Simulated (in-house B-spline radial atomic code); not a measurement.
Orbital energies and mean radii along the 47-electron series, configuration 1s2 2s2 2p6 3s2 3p6 3d10 4s2 4p6 4d10 4f5/2(1). The effective charge is n√(-2ε), a non-relativistic measure. Computed with an all-electron radial atomic-structure program (B-spline basis): Dirac-Hartree-Fock, jj configuration that fills j = l - 1/2 first, finite nuclei.

For ions that NIST doesn't list, the configuration is carried over from the isoelectronic series.

```
  ion    Z  energy of 4f5/2 (Eh)  mean radius of 4f5/2 (bohr)  energy of 4p1/2 (Eh)  mean radius of 4p1/2 (bohr)  effective charge of 4f5/2
Rg64+  111               -155.76                      0.22157                -219.2                      0.21689                       70.6
Cn65+  112               -160.31                      0.21869               -226.11                      0.21335                     71.624
Fl67+  114               -169.61                      0.21314               -240.45                      0.20643                     73.671
Mc68+  115               -174.35                      0.21046               -247.88                      0.20304                     74.694
Lv69+  116               -179.16                      0.20785                -255.5                      0.19971                     75.717
Ts70+  117               -184.03                      0.20531               -263.32                      0.19641                      76.74
Og71+  118               -188.97                      0.20282               -271.34                      0.19316                     77.762
```

Task: How does the screening of 4f5/2 change?

Result: Z less the effective charge goes from 40.40 at Z = 111 to 40.24 at Z = 118.

Timing: 7 timed runs behind this needed 0.43 to 0.69 s of wall time each (median 0.66 s), on one thread (processor not recorded).
